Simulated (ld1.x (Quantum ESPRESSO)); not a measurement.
Values are calculated unless marked as measured or tabulated.
## Pseudopotentials across the periodic table

Generated with ld1.x 7.5 (TM, RRKJ, ultrasoft, PAW), atompaw 4.2 or ONCVPSP 4.0.1. The cutoff is in Ry: for ld1.x and atompaw files where the sum of valence levels is converged to 10 mRy in a Bessel basis, for ONCV files where the hardest occupied wave has 1 mHa per electron of residual kinetic energy. The error is the largest all-electron minus pseudo excitation energy over each file’s own four to seven test configurations (ionisations up to +4, promotions, holes and added fractions of an electron), all of which were solved. The labels leave out finer settings (local radius, basis sizes, second energies), which also bear on the numbers. Spin-polarised tests are not counted. The rows are a selection from randomly drawn settings: files with unsolved tests, undetermined cutoffs or missed reference levels are left out.

| element | potential | cutoff (Ry) | largest error (meV) | bound ghosts |
| --- | --- | --- | --- | --- |
| Li | ultrasoft, LDA (PZ), scalar-relativistic, rc 2.95/4.50/4.60 (spd), local smoothed, core correction yes, reference 2s1 2p0 | 6 | -0.2 | none |
| N | ultrasoft, LDA (PZ), scalar-relativistic, rc 1.05/1.70/1.50 (spd), local smoothed, core correction yes, reference 2s2 2p1 | 25 | +17 | none |
| F | PAW, PBEsol, scalar-relativistic, rc 0.70/1.65 (sp), local smoothed, core correction yes, reference 2s2 2p5 | 60 | -17 | none |
| Fe | TM semilocal, PBEsol, scalar-relativistic, rc 1.90/3.70/1.35 (spd), local s, core correction no, reference 3d6 4s2 4p0 | 140 | -130 | none |
| Md | RRKJ, PBE, scalar-relativistic, rc 1.75/2.25/2.20 (spd), local smoothed, core correction yes, reference 6s2 6p6 6d0 7s0 7p0 | 35 | -586 | none |

Fill in the row for Pb: PAW, LDA (PZ), scalar-relativistic, rc 2.15/2.55/1.65/2.85 (spdf), local smoothed, core correction yes, reference 5d10 6s2 6p0.

cutoff 45 Ry, largest error -15 meV, bound ghosts: none.

Cost: 6 timed runs behind this needed 0.86 to 5.3 s of wall time each (median 1.8 s), on one thread (processor not recorded).
